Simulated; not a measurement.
`C[S][ZnH]` + `C[SiH2]O` → `C[SiH2][O][ZnH]` + CH₃SH at 400 K and 1 bar (ligand exchange at a Zn–S bond).

Computed with an electronic-structure code on PBE0-D4/def2-TZVP structures; ΔE is electronic, products minus reactants. CCSD(T)/CBS adds triple-zeta CCSD(T) − MP2 to the extrapolated MP2 energy (def2 sets, frozen cores). This one scheme is used for every species. Scalar relativity is left out up to krypton. One conformer a species, not always the lowest.

```csv
species,CCSD(T)/CBS energy (Eh),H − E (kJ/mol),S (J/(mol·K))
`C[S][ZnH]`,-2216.62619,142.9,337.5
`C[SiH2]O`,-405.96945,203.1,323.7
`C[SiH2][O][ZnH]`,-2184.36423,202.0,395.7
CH₃SH,-438.22835,138.7,269.4
```

H − E and S are ideal-gas, rigid-rotor, harmonic terms from PBE0-D4/def2-TZVP, for one conformer and one mirror image of each species. 1 Eh = 2625.50 kJ/mol, R = 8.31446 J/(mol·K).

Question: By hand: ΔE, ΔH, ΔS and ΔG.

Answer: ΔE = (-2184.36423) + (-438.22835) − (-2216.62619) − (-405.96945) = 0.00306 Eh = 8.0 kJ/mol. Δ(H − E) = 202.0 + 138.7 − 142.9 − 203.1 = -5.3, so ΔH = 2.7 kJ/mol. ΔS = 395.7 + 269.4 − 337.5 − 323.7 = 3.9 J/(mol·K). ΔG = 2.7 − 400 × (3.9)/1000 = 1.1 kJ/mol.

Question: By hand: the equilibrium constant, and the temperature at which ΔG would vanish if ΔH and ΔS stayed fixed.

Answer: log₁₀ K = −ΔG/(RT ln 10) = -0.1. ΔG = 0 at ΔH/ΔS = 692 K, though so small a ΔH makes that figure unsure.

TΔS isn't small against ΔH here. The sign of ΔG lies within the doubt. A doubt of 5 kJ/mol in ΔE shifts log₁₀ K by 0.7 here. Other conformers and mirror images would add mixing entropy, several J/(mol·K) or more a flexible species. Modes under 60 cm⁻¹, often nearly free rotors, make the harmonic entropy too high. These are equilibria of isolated gas molecules and say nothing of rates. Largest T1 diagnostic: 0.015 (customary marks: 0.02 for closed shells, 0.045 for open ones).

Wall times of runs on species here (6 to 10 atoms): PBE0-D4/def2-TZVP relaxation (4 runs), 2.7 to 55 s each on 2 to 4 threads, plus one NVIDIA H100 GPU for one of the runs; PBE0-D4/def2-TZVP vibrational analysis (4 runs), 7.5 s to 2.3 min each on 2 to 4 threads, plus one NVIDIA H100 GPU for one of the runs. They ran on various AMD EPYC, Arm Neoverse and Intel Xeon processors (where recorded). Some hosts and some GPUs were shared, so the times are rough. The program was a development build.
